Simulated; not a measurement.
Species: Rf+. Configuration: [Rn] 5f14 6d1 7s2 (the NIST ground configuration). All-electron calculation, scalar-relativistic Kohn-Sham, PBEsol, spin-polarised, spherical densities, finite nucleus; open shells are filled with parallel spins first (spin-orbit coupling, left out, can overturn this in heavy ions); Fermi nuclear charge, rms radius 5.95 fm (estimated from 0.836 A^(1/3) + 0.57 fm); hard spherical wall at 3 bohr. Program: a radial shooting solver on a logarithmic mesh with Libxc functionals.

Unscreened Slater integrals over Kohn-Sham orbitals (cm^-1). They are taken over the spin-up orbitals. Empty in this configuration: 7p.

F0(7s,7s): 104110
F0(7s,6d): 108180
G2(7s,6d): 39147
F0(7s,5f): 126390
G3(7s,5f): 12782
F0(7s,6p): 115040
G1(7s,6p): 20669
F0(7s,7p): 104140
G1(7s,7p): 59204
F0(6d,6d): 114860
F2(6d,6d): 67125
F4(6d,6d): 47256
F0(6d,5f): 134720
F2(6d,5f): 47450
F4(6d,5f): 25605
G1(6d,5f): 23169
G3(6d,5f): 19132
G5(6d,5f): 14929
F0(6d,6p): 123790
F2(6d,6p): 66532
G1(6d,6p): 76527
G3(6d,6p): 49618
F0(6d,7p): 108260
F2(6d,7p): 54842
G1(6d,7p): 21800
G3(6d,7p): 22508
F0(5f,5f): 210930
F2(5f,5f): 104880
F4(5f,5f): 68675
F6(5f,5f): 50519
F0(5f,6p): 158810
F2(5f,6p): 67220
G2(5f,6p): 40134
G4(5f,6p): 30193
F0(5f,7p): 130650
F2(5f,7p): 45247
G2(5f,7p): 15057
G4(5f,7p): 14344
F0(6p,6p): 138540
F2(6p,6p): 77019
F0(6p,7p): 116590
F2(6p,7p): 53334
G0(6p,7p): 11756
G2(6p,7p): 18858
F0(7p,7p): 104940
F2(7p,7p): 54349

Derived for the open shells (J is the average intra-shell exchange parameter used in DFT+U). 6d: Racah B = F2/49 - 5 F4/441 = 834.1 cm^-1, C = 35 F4/441 = 3751 cm^-1, C/B = 4.50, F4/F2 = 0.704, J = (F2 + F4)/14 = 8170 cm^-1.

Cost: the run behind this needed 0.4 s of wall time on one thread (processor not recorded).
